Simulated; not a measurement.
Trend from Rf to Hs: ionisation energy by Delta-SCF between NIST ground configurations, and size. All-electron calculation, Dirac Kohn-Sham, BLYP, spin-unpolarised, spherical densities, finite nucleus; open shells fill j = l - 1/2 first; Fermi nuclear charge, rms radius of each element as measured or else 0.836 A^(1/3) + 0.57 fm. Program: a radial shooting solver on a logarithmic mesh with Libxc functionals.

species      configuration  configuration of the ion  IE (eV)  NIST (eV)       kind  r at 0.001 e/bohr^3 (bohr)
Rf       [Rn] 5f14 6d2 7s2         [Rn] 5f14 6d1 7s2    5.905       6.02     theory                        4.97
Db       [Rn] 5f14 6d3 7s2         [Rn] 5f14 6d2 7s2    6.937        6.8     theory                        4.90
Sg       [Rn] 5f14 6d4 7s2         [Rn] 5f14 6d3 7s2    7.932        7.8  semi-emp.                        4.81
Bh       [Rn] 5f14 6d5 7s2         [Rn] 5f14 6d4 7s2    7.342        7.7  semi-emp.                        4.73
Hs       [Rn] 5f14 6d6 7s2         [Rn] 5f14 6d5 7s2    8.260        7.6  semi-emp.                        4.65

Reference values: NIST Atomic Spectra Database (exp. = measured, semi-emp. = semi-empirical, theory = theoretical value adopted there). Spin polarisation and multiplet splitting are left out, so open shells lie too high by an amount that depends on their filling.

Beside tabulated values, note that spin-unpolarised runs miss the spin-polarisation part of the exchange energy of open shells.

Timing: 10 timed runs behind this took 0.27 to 0.3 s of wall time each (median 0.28 s), on one thread (processor not recorded).
